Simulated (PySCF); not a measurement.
A small calculation by hand: chemical shift, span and skew from a shielding tensor

Al(Me)2(OH)(OH2) (C₂H₉AlO₂), SMILES O.[CH3][Al]([CH3])[OH] (of its parts, which are bonded in the computed structure), neutral, multiplicity 1. Atoms are numbered in the order given.

```xyz
14

Al     0.1983    -0.0969    -0.1350
C      1.2253     1.5469    -0.4709
H      1.9560     1.3970    -1.2860
H      1.8091     1.8738     0.4086
H      0.5847     2.3923    -0.7800
C      1.0371    -1.7200     0.5840
H      1.7036    -1.4932     1.4348
H      1.6602    -2.2278    -0.1744
H      0.2941    -2.4567     0.9358
O     -1.2537    -0.3032    -1.1369
H     -1.4556    -1.0627    -1.6895
O     -1.1999     0.5542     1.1891
H     -1.8678     0.3542     0.4843
H     -1.2077     1.5137     1.3246
```
Charge 0, spin multiplicity 1.

Coordinates come from a B3LYP-D3(BJ)/def2-SVP optimisation. The structure was generated by enumeration; whether it is a known compound was not checked. One conformer was computed; it need not be the lowest.

GIAO shieldings from PBE/pcSseg-1 (PySCF), non-relativistic, no solvent. The symmetric part of the tensor of C2 has the principal values 189.3, 191.2, 198.2 ppm. The same nucleus in TMS has σ = 182.0 ppm at this level (PySCF, at its B3LYP-D3(BJ)/def2-TZVP geometry).

Question: Work out the isotropic shielding, the ¹³C shift against TMS, the span and the skew.

Answer: 
σ(iso) = (σ11 + σ22 + σ33)/3 = 192.9 ppm. δ = σ(ref) − σ(iso) = 182.0 − (192.9) = -10.9 ppm.
Span Ω = σ33 − σ11 = 8.9 ppm. Skew κ = 3(σ(iso) − σ22)/Ω = 0.57. Tumbling in solution averages the tensor to δ; in a static solid the shielding alone would spread this spin-1/2 line over Ω.
